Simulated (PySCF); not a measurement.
# Telling isomers of C₆H₈F₄ apart by NMR

One conformer, one averaged value for each set of equivalent atoms, gas phase, relativity neglected. Shielding tensors at PBE0/pcSseg-1 (GIAO); geometry: PBE0-D3(BJ)/def2-SVP; PySCF 2.14.

References, each an isolated molecule treated in the same way: TMS for ¹H (σ = 31.27 ppm) and ¹³C (σ = 184.41 ppm). Splittings of carbon signals by F and P are missing where no couplings were computed. Where no couplings were computed, multiplicities follow the n + 1 count of equivalent neighbours, and m marks all less simple cases (inequivalent or close neighbours, rings, F or P nearby). Shifts are as computed. Against solution values, carbons near 30 ppm lie about +2 ppm off and those near 130 ppm about +5 ppm. Of 1211 compounds with measured shifts, 218 miss one by over three times the rms of a fit or turn the order of signals round; such compounds aren't used in these exercises.

(1) Tabulate the signals of `C/C(=C\CF)CC(F)(F)F`, `C[C@]1(F)C[C@@H](C(F)(F)F)C1`, `FC/C=C\CCC(F)(F)F` and their relative energies.

(2) What is the quickest way to tell C/C(=C\CF)CC(F)(F)F from C[C@]1(F)C[C@@H](C(F)(F)F)C1?

(3) What is the quickest way to tell C[C@]1(F)C[C@@H](C(F)(F)F)C1 from FC/C=C\CCC(F)(F)F?

(4) What is the quickest way to tell C/C(=C\CF)CC(F)(F)F from FC/C=C\CCC(F)(F)F?

## Answers

(1) 
```json
{"SMILES": "C/C(=C\\CF)CC(F)(F)F", "carbon types": "2×C 1×CH 2×CH2 1×CH3", "δC": "139.4, 136.2, 130.9, 80.1, 47.9, 18.7", "δH": "5.96 (m, 1H), 5.05 (m, 2H), 2.51 (m, 2H), 1.85 (s, 3H)", "E rel. (kcal/mol)": "8.5"}
{"SMILES": "C[C@]1(F)C[C@@H](C(F)(F)F)C1", "carbon types": "2×C 1×CH 2×CH2 1×CH3", "δC": "131.9, 86.5, 36.7, 29.1, 25.3", "δH": "2.37 (m, 2H), 1.97 (m, 2H), 1.84 (m, 1H), 1.38 (m, 3H)", "E rel. (kcal/mol)": "0.0"}
{"SMILES": "FC/C=C\\CCC(F)(F)F", "carbon types": "1×C 2×CH 3×CH2", "δC": "141.4, 134.4, 131.6, 80.0, 34.9, 24.3", "δH": "6.17 (m, 1H), 5.62 (m, 1H), 5.12 (m, 2H), 2.24 (m, 2H), 1.87 (m, 2H)", "E rel. (kcal/mol)": "11.5"}
```

Energies are electronic energies at PBE0/pcSseg-1 on these geometries, without zero-point or thermal terms, each for the one conformer computed, which needn't be the lowest.

(2) Count the carbon signals: 6 against 5. The first has an alkene CH at 139.4 ppm, the second an sp3 CH in a ring at 29.1 ppm. Their most deshielded carbons lie at 139.4 and 131.9 ppm. In the proton spectra the most deshielded non-exchanging signals are 5.96 (m, 1H) and 2.37 (m, 2H).

(3) Count the carbon signals: 5 against 6. The first has an sp3 CH in a ring at 29.1 ppm, the second an alkene CH at 141.4 ppm. Their most deshielded carbons lie at 131.9 and 141.4 ppm. In the proton spectra the most deshielded non-exchanging signals are 2.37 (m, 2H) and 6.17 (m, 1H).

(4) Both give the same number of carbon signals, but DEPT or the intensities differ. The first has an allylic methyl carbon (CH3) at 18.7 ppm, the second an allylic sp3 CH2 at 24.3 ppm. Their most deshielded carbons lie at 139.4 and 141.4 ppm.

Cost: 3 timed runs behind this (PBE0/pcSseg-1 NMR shielding; inputs of 18 atoms) took 27 to 65 s of wall time each, on one thread of Arm Neoverse N1 or Intel Xeon 6975P-C. The hosts were shared with other jobs, which can slow a run.
